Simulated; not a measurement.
One start relaxed at several levels (unnamed code in def2-TZVP with def2 ECPs; no orbitals frozen; PBE unrestricted, r2SCAN unrestricted, B3LYP (VWN5) unrestricted, PBE0 unrestricted, CCSD(T) unrestricted): IrH3, multiplicity 1.

```xyz
4

Ir     0.0188    -0.0333     0.0369
H      1.7151    -0.0185    -0.0360
H     -0.8763     1.5045    -0.0148
H     -0.8577    -1.4527     0.0138
```
Charge 0, spin multiplicity 1.

CCSD(T) started from a stationary point reached with PBE0/def2-TZVP with def2 ECPs. Bonds are judged by distance (1.2 times the sum of covalent radii, 1.32 for bridging hydrogen, 1.5 where pieces are held stiffly; atoms across a flat four-ring of two O, N, S or halogen bridges, and doubly bridged s-block atoms, are not joined).

```tsv
level	first stationary point	lowering from it (kcal/mol)	final structure	point group	Ir–H bonds (Å)	lowest mode (cm⁻¹)	rough cost (core-s, shared machine)
PBE	minimum	0.0	same bonds, pyramidal, angles summing to 269°	C3v	1.543	713	30
r2SCAN	minimum	0.0	same bonds, pyramidal, angles summing to 272°	C3v	1.533	739	70
B3LYP (VWN5)	minimum	0.0	same bonds, pyramidal, angles summing to 272°	C3v	1.543	731	60
PBE0	minimum	0.0	same bonds, pyramidal, angles summing to 268°	C3v	1.532	749	70
CCSD(T)	minimum	0.0	same bonds, pyramidal, angles summing to 269°	C3v	1.536	732	500 (from a pre-relaxed start)
```

No other multiplicity that converged ends lower. Spin–orbit coupling is left out, which matters for heavy atoms.
PBE, r2SCAN, B3LYP (VWN5), PBE0: At the end point <S²> = 0.00.
CCSD(T): At the end point <S²> of the reference = 0.00.
CCSD(T): Frozen orbitals beyond the core potentials: 0.
